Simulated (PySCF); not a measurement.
This PySCF input asks for the NMR shieldings of `C(C=C)C(=S)CB(O)O`, C5H9BO2S; the geometry comes from GFN2-xTB.

```python
import basis_set_exchange as bse
import numpy as np
from pyscf import gto, dft
from pyscf.prop import nmr

atoms = """
C     3.305231    0.397564    0.054962
C     2.156647   -0.247465    0.118482
C     0.946537    0.272930    0.845042
C    -0.112867    0.602738   -0.161000
S    -0.417499    2.159290   -0.561788
C    -0.890631   -0.507124   -0.740013
B    -2.416079   -0.484435   -0.157081
O    -2.935911   -1.657540    0.240614
O    -3.128083    0.651540   -0.089723
H     4.149344    0.000985   -0.482611
H     3.452184    1.346557    0.543362
H     2.024635   -1.194132   -0.387609
H     0.570603   -0.497914    1.524233
H     1.214429    1.165908    1.410685
H    -0.430473   -1.473061   -0.543377
H    -0.992792   -0.372828   -1.819022
H    -3.840827   -1.610402    0.552933
H    -2.663207    1.453703   -0.359746
"""
names = dict.fromkeys(["C", "S", "B", "O", "H"], "pcSseg-1")
basis = {el: gto.basis.parse(bse.get_basis(n, elements=[el], fmt="nwchem")) for el, n in names.items()}
mol = gto.M(atom=atoms, basis=basis, charge=0, verbose=0)
mf = dft.RKS(mol, xc="PBE0")
mf.grids.level = 2
mf.grids.alignment = dft.numint.BLKSIZE   # the property module wants whole blocks of grid points
mf.conv_tol = 1e-9
mf.kernel()

calc = nmr.RKS(mf)   # GIAO
C = mf.mo_coeff
Co = C[:, mf.mo_occ > 0]
resp = mf.gen_response(singlet=True, hermi=2)
def vind(x):   # induced exchange potential for any number of trial vectors
    d = np.einsum("pi,xij,qj->xpq", C, 2 * x.reshape(-1, C.shape[1], Co.shape[1]), Co, optimize=True)
    return np.einsum("xpq,pi,qj->xij", resp(d - d.transpose(0, 2, 1)), C, Co, optimize=True).ravel()
mo1, _ = nmr.rhf.solve_mo1(calc, with_cphf=vind)
sigma = calc.kernel(mo1)
for i, s in enumerate(sigma):   # ppm
    w = np.linalg.eigvalsh((s + s.T) / 2)
    print("%2d %-2s iso %8.1f  s11 %8.1f  s22 %8.1f  s33 %8.1f" % (i, mol.atom_pure_symbol(i), w.mean(), *w))
```

Q: Give the expected output.

A: 
```
 0 C  iso     61.2  s11    -49.4  s22     75.1  s33    158.0
 1 C  iso     46.6  s11    -72.9  s22     58.0  s33    154.8
 2 C  iso    119.5  s11     92.8  s22    117.9  s33    147.8
 3 C  iso    -94.5  s11   -264.8  s22   -162.2  s33    143.6
 4 S  iso   -277.8  s11  -1128.9  s22   -287.4  s33    582.8
 5 C  iso    135.1  s11     93.1  s22    142.7  s33    169.6
 6 B  iso     75.4  s11     58.1  s22     73.8  s33     94.1
 7 O  iso    225.3  s11    127.8  s22    262.9  s33    285.3
 8 O  iso    199.4  s11     73.2  s22    210.3  s33    314.7
 9 H  iso     26.3  s11     23.6  s22     25.1  s33     30.1
10 H  iso     26.1  s11     22.6  s22     25.5  s33     30.1
11 H  iso     25.4  s11     22.5  s22     24.3  s33     29.4
12 H  iso     27.6  s11     25.5  s22     28.4  s33     28.9
13 H  iso     27.9  s11     25.5  s22     28.3  s33     29.8
14 H  iso     28.1  s11     25.1  s22     29.1  s33     29.9
15 H  iso     28.6  s11     25.9  s22     26.9  s33     33.2
16 H  iso     27.5  s11     21.3  s22     22.8  s33     38.3
17 H  iso     24.8  s11     14.9  s22     24.7  s33     34.7
```

These numbers come from an equivalent density-fitted implementation of the same equations, which agrees with the script to about 0.01 ppm for H and up to a few tenths of a ppm for heavy atoms, so last digits may differ.

Size and cost of the density-fitted run: 205 basis functions, 47 s wall time on 1 thread of an Arm Neoverse V1, shared host; peak memory 0.92 GiB.
